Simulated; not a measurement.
H₆Ge₂, charge -1, doublet, geometry from GFN2-xTB (a state made from the parent by changing its charge; the spin is typed, not shown lowest) (a gas-phase anion, which may not be bound at this level); the program with B3LYP/cc-pVDZ.

A correct input:

The input:
Input:
```yaml
crystal:
  periodic: [false, false, false]
  atoms:
    - {symbol: Ge, position_ang: [-1.23522005, 0.51292370, -0.12591087]}
    - {symbol: Ge, position_ang: [1.23525908, -0.51205515, 0.12902469]}
    - {symbol: H, position_ang: [-1.92530595, -0.60516687, -1.02753875]}
    - {symbol: H, position_ang: [-2.47835897, 1.61253592, -0.42053532]}
    - {symbol: H, position_ang: [-1.94017119, -0.02486483, 1.19983024]}
    - {symbol: H, position_ang: [2.47831690, -1.61347220, 0.41717868]}
    - {symbol: H, position_ang: [1.96734679, 0.62962708, 0.96829304]}
    - {symbol: H, position_ang: [1.89692349, -0.02645262, -1.23686999]}
basis:
  gaussian:
    orbitals: cc-pVDZ
hamiltonian:
  xc: b3lyp
total_charge: -1
magnetization: {spin_polarized: true, initial_magnetization: 1}
```

It converges to -4157.60887 Eh.

Edit:
Input:
```diff
   gaussian:
-    orbitals: cc-pVDZ
+    orbitals_basis: cc-pVDZ
 hamiltonian:
```

Problem. Predict the outcome of the edited job.

Solution. A key is misspelt. The program stops before any SCF cycle: `Error: YAML parse error: error: line 14 column 5: unknown field 'orbitals_basis', expected one of orbitals, fitting, final_grid, nuclear_model, ghost_atoms, point_charges, symmetry_tolerance_ang, pivot_positions_ang, initial_orbitals, maximum_overlap, occupati`.

Edit:
Input:
```diff
-    - {symbol: H, position_ang: [1.89692349, -0.02645262, -1.23686999]}
+    - {symbol: H, position_ang: [1.43375840, -0.36637439, -0.28074371]}
 basis:
```

Problem. What does the program do after this edit?

Solution. Two atoms were placed far too close. The run ends without an error, but with the wrong result: -4154.30196 Eh against -4157.60887 Eh for the correct input (3.31 Eh).

Edit:
```diff
 magnetization: {spin_polarized: true, initial_magnetization: 1}
+scf:
+  occupations: {method: fixed}
```

Problem. What happens when this is run?

Solution. A plane-wave key was typed in a Gaussian-basis run. The program stops before any SCF cycle: `Error: invalid value for 'basis.gaussian': such a run doesn't read scf.occupations; remove what it names`.

Edit:
```diff
   xc: b3lyp
-total_charge: -1
 magnetization: {spin_polarized: true, initial_magnetization: 1}
```

Problem. What happens when this is run?

Solution. The charge was typed as 0. The program stops before any SCF cycle: `Error: a molecule whose nuclei and cores have a total charge of 70 cannot have a net charge of 0 together with 1 unpaired electrons`.
